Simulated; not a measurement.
The numbers below are computed, except where a source is named.
Kinetic energies: the exact non-interacting value of the Kohn-Sham orbitals and orbital-free approximations, as 100 (|E| - |E exact|)/|E exact|, negative where the magnitude is too small. Species: Ag+ [Kr] 4d10; Ac3+ [Rn]; He+ 1s1. Code: a radial shooting solver on a logarithmic mesh with Libxc functionals. Model: non-relativistic Kohn-Sham, exchange-only LDA, spin-polarised, spherical densities, point nucleus. Every spin shell is full or empty, so the densities are truly spherical. Functionals are evaluated on that one density, not self-consistently.

functional           Ag+     Ac3+      He+
exact (hartree)  5190.33  23706.0  1.91259
Thomas-Fermi       -5.39    -4.45    -8.64
von Weizsacker    -57.63   -65.86    0.00
TF + vW           +36.98   +29.69   +91.36
TF + vW/9          -0.68    -0.65    +2.47
LC94               +0.07    +0.04    +1.99
APBEK              +0.12    +0.06    +1.85
revAPBEK           +0.31    +0.19    +2.74
Thakkar            -0.55    -0.80    +2.20
Pearson            -0.94    -0.79    -2.57
LKT               +19.62   +15.29   +62.19
PG1               +15.43   +11.90   +54.82
DePristo-Kress     -0.09    -0.19    +2.57
Ernzerhof          -0.40    -0.46    +6.29

Time and hardware: 3 timed runs behind this took 0.09 to 0.41 s of wall time each, on one thread (processor not recorded).
